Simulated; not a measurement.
Spin states of Ga(Me)2 ([CH3][Ga][CH3]). Each multiplicity (2, 4) was relaxed separately from this start (or a copy with other small noise):

```xyz
9

Ga     0.7411    -0.1066     0.8680
C      1.4197     0.2145    -1.1542
H      2.1195    -0.5413    -1.4711
H      1.9109     1.1689    -1.2757
H      0.5591     0.1285    -1.8340
C     -1.4274    -0.2086     1.1930
H     -1.7926    -1.0744     0.6753
H     -1.8737     0.7004     0.7725
H     -1.6567    -0.2813     2.2262
```

Charge 0. Energies are electronic, without zero-point terms. Only these multiplicities were tried. The multiplicity alone is fixed; the spatial state is the one that the search reached.

Q: What spin state does PBE0/def2-TZVP (unrestricted) prefer here?

A: Doublet < quartet. The doublet lies lowest; the quartet follows 79.7 kcal/mol above it.

```tsv
state	ΔE (kcal/mol)	<S²>	point group	bonding	Hessian
doublet	0.0	0.75	C2	same bonds, bent, 119°	minimum
quartet	79.7	3.76	C2v	same bonds, bent, 88°	minimum
```

- doublet: distances Ga1–C2 1.999 Å, Ga1–C6 1.999 Å; angles at Ga1 119°.
- quartet: distances Ga1–C2 2.209 Å, Ga1–C6 2.210 Å; angles at Ga1 88°.
